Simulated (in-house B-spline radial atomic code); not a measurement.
Og³⁺. Computed with a B-spline radial atomic code. Model: all-electron spherical atom, spin shells full or empty, radial basis limit, no spin-orbit coupling, Breit or QED, empty-state partial waves extrapolated as (l+1/2)^-4, RPA, G0W0 and static COHSEX of the highest shell as one setting changes (uncorrelated shells keep exact exchange).

Configuration taken from the isoelectronic series.

Empty levels are discrete states of a finite basis, so the steps are uneven.

Without the two-electron picture change, core correlation of heavy ions comes too large.

Given: element Og; charge 3; filled core Rn; hamiltonian one-electron scalar X2C; mean-field start PBE0; highest l of empty states 9; nuclear rms radius 6.1352 fm; lowest nl shells left uncorrelated 15; highest mean-field shell 7p up; box radius 14.14 bohr.

Shell: 5f 7 7, 6d 5 5, 7s 1 1, 7p 3 0 (electrons up and down).

| highest empty level kept (hartree) | RPA correlation energy (hartree) | G0W0 level (eV) | G0W0 minus most complete (meV) | COHSEX level (eV) | linearised minus solved G0W0 (meV) |
| --- | --- | --- | --- | --- | --- |
| 5.33 | -0.72927 | -38.02 | 264.6 | -39.17 | -6.3 |
| 10.67 | -0.90118 | -38.165 | 120.2 | -39.523 | -6.9 |
| 18.67 | ? | ? | ? | ? | ? |
| 32 | -1.0534 | -38.263 | 21.7 | -39.79 | -7.3 |
| 53.33 | -1.0863 | -38.276 | 8.9 | -39.829 | -7.4 |
| 96 | -1.0966 | -38.282 | 3 | -39.846 | -7.4 |
| 160 | -1.0998 | -38.284 | 1 | -39.854 | -7.4 |
| 320 | ? | ? | ? | ? | ? |
| 640 | -1.1012 | -38.285 | 0.1 | -39.859 | -7.4 |
| 1333.3 | -1.1013 | -38.285 | 0 | -39.859 | -7.4 |
| 3200 | -1.1013 | -38.285 | 0 | -39.859 | -7.4 |
| 10667 | -1.1013 | -38.285 | 0 | -39.86 | -7.4 |

What follows for highest empty level kept = 320?

RPA correlation energy -1.1009 hartree; G0W0 level -38.285 eV; G0W0 minus most complete 0.3 meV; COHSEX level -39.858 eV; linearised minus solved G0W0 -7.4 meV.

What follows for highest empty level kept = 18.67?

RPA correlation energy -0.99964 hartree; G0W0 level -38.24 eV; G0W0 minus most complete 44.5 meV; COHSEX level -39.723 eV; linearised minus solved G0W0 -7.2 meV.

Time and hardware: 12 timed runs behind this took 2.4 to 3.4 s of wall time each (median 3 s), on one thread of Arm Neoverse N1. The hosts were shared with other jobs.
